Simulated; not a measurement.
Results of a calculation; reference values are marked as such.
Ra I, 88 electrons, occupied as [Rn] 7s2.

Code: a radial shooting solver on a logarithmic mesh with Libxc functionals. Model: scalar-relativistic Kohn-Sham, exchange-only B88, spin-polarised, spherical densities, point nucleus.

Energy parts (eV):
part                   energy
total              -679488.03
kinetic             786384.56
electron-nucleus  -1709880.54
Hartree             255779.81
exchange            -11771.85

Orbitals (lengths in bohr, moments of r in powers of bohr; r(90%) holds 90 % of the orbital's charge):
| orbital | occ. | eigenvalue (eV) | r(90%) | <r> |
|---|---|---|---|---|
| 1s | 2 | -104252.1 | 0.0268 | 0.01455 |
| 2s | 2 | -19158.12 | 0.0954 | 0.06116 |
| 2p | 6 | -16134.19 | 0.0922 | 0.05639 |
| 3s | 2 | -4751.074 | 0.232 | 0.1578 |
| 3p | 6 | -3902.053 | 0.241 | 0.1611 |
| 3d | 10 | -3116.826 | 0.226 | 0.1463 |
| 4s | 2 | -1164.425 | 0.492 | 0.3438 |
| 4p | 6 | -886.7855 | 0.533 | 0.3687 |
| 4d | 10 | -590.9571 | 0.570 | 0.3843 |
| 4f | 14 | -271.1920 | 0.606 | 0.3877 |
| 5s | 2 | -241.2598 | 1.03 | 0.7313 |
| 5p | 6 | -158.3802 | 1.18 | 0.8257 |
| 5d | 10 | -67.9983 | 1.46 | 0.9965 |
| 6s | 2 | -33.9717 | 2.39 | 1.675 |
| 6p | 6 | -15.6280 | 3.07 | 2.105 |
| 7s | 2 | -2.7025 | 7.19 | 4.863 |

The highest occupied level is 7s at -2.703 eV. Summed over all electrons, <r^2> = 113.2 bohr^2, which gives a Langevin (diamagnetic) susceptibility term of -89.6 x 10^-6 cm^3/mol. The density falls to 0.001 e/bohr^3 at r = 5.51 bohr. For comparison, the ionisation energy in NIST's Atomic Spectra Database is 5.278 eV (measured). In exact Kohn-Sham theory the highest level is minus the ionisation energy, but local and semilocal functionals leave it too shallow, through self-interaction and a potential that decays too fast; potentials with the right tail come closer.

Beside tabulated values, note that scalar-relativistic runs lack spin-orbit coupling.

Run time: the calculation behind this took 0.33 s of wall time on one thread (processor not recorded).
